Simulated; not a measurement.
Two isomers of C2H7ClSi2: A = `C=C[SiH]([SiH3])Cl`, B = `C[Si@H]1[SiH2][C@H]1Cl`.

Computed with an electronic-structure code on PBE0-D4/def2-TZVP structures; ΔE is electronic, products minus reactants. CBS: MP2 limit from def2 TZ/QZ plus the TZ coupled-cluster correction, frozen cores. DFT in def2-TZVPP. B3LYP here is the variant with VWN-RPA as its local correlation; programs differ in this. One conformer a species, not always the lowest. Close contacts that the SMILES don't draw, and that count in the energies: H···Si 1.62 Å in `C[Si@H]1[SiH2][C@H]1Cl`.

Q: Which is lower in electronic energy at CCSD(T)/CBS, and by how much? (An estimate is asked.)

A: the program gave: A, by 185.8 kJ/mol.

Q: Give E(B) − E(A) in kJ/mol with PBE0-D4, B2PLYP, CCSD/def2-TZVPP, B3LYP, ωB97M-V, r2SCAN-D4, B3LYP-D4. (Best estimate.)

A: The calculation gave: PBE0-D4 166.9, B2PLYP 192.3, CCSD/def2-TZVPP 192.6, B3LYP 195.2, ωB97M-V 167.7, r2SCAN-D4 177.2, B3LYP-D4 188.3. None reverses the order clearly.

Largest T1 diagnostic: 0.014.

The D4 term adds −7.0 kJ/mol with B3LYP and −3.2 kJ/mol with PBE0; it sums over pairs of atoms, weighted by their polarisabilities, and B3LYP, whose exchange is more repulsive, gets the larger term. In def2-TZVPP, CCSD(T) changes the Hartree–Fock value by −60.5 kJ/mol (the triples alone add −6.7 kJ/mol) and MP2 changes it by −64.1 kJ/mol.

Wall times of runs on species here (12 atoms): PBE0-D4/def2-TZVPP single point (2 runs), 2.8 to 4.9 s each; B3LYP-D4/def2-TZVPP single point (2 runs), 4.4 to 8 s each; PBE0-D4/def2-TZVP relaxation (2 runs), 27 to 56 s each; CCSD(T)/def2-TZVPP single point (2 runs), 1.9 to 4.4 min each. They ran on 4 threads of Arm Neoverse V1 or Intel Xeon Platinum 8581C. The hosts were shared, and the program was a development build.
